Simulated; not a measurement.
Reactions of F2H4OSi2 (`F[SiH2]O[SiH2]F`).

Program: an electronic-structure code. Geometries: PBE0-D4/def2-TZVP. ΔE: electronic, gas phase. CBS: MP2 limit from def2 TZ/QZ plus the TZ coupled-cluster correction, frozen cores. This one scheme is used for every species. For Se outer-core shells are correlated without core-valence functions, which leaves a few kJ/mol of doubt a bond. Scalar relativity is left out up to krypton. Each species was taken in one conformer, which may not be the lowest.

(1) Order these by ΔE at CCSD(T)/CBS, lowest first. (Best estimate.)
A. `F[SiH2]O[SiH2]F` + `B[SeH]` → `B[Se][SiH2]F` + `O[SiH2]F`
B. `F[SiH2]O[SiH2]F` + `N[SiH](O)F` → `O[SiH](F)N[SiH2]F` + `O[SiH2]F`
C. `F[SiH2]O[SiH2]F` + `N=C=O` → `O=C=N[SiH2]F` + `O[SiH2]F`
D. `F[SiH2]O[SiH2]F` + PH₃ → `F[SiH2]P` + `O[SiH2]F`
E. `F[SiH2]O[SiH2]F` + `CSS` → `F[SiH2]SS` + `CO[SiH2]F`

Largest T1 diagnostic: 0.018, for `N=C=O`.

Results:

(1) C (+26.3 kJ/mol), B (+52.4 kJ/mol), A (+68.8 kJ/mol), D (+110.8 kJ/mol), E (+124.0 kJ/mol).

Wall times of runs on species here: PBE0-D4/def2-TZVP vibrational analysis (11 runs), 8.5 s to 2.6 min each. They ran on 2 to 4 threads of various AMD EPYC, Arm Neoverse and Intel Xeon processors (where recorded). Some shared hosts; development build.
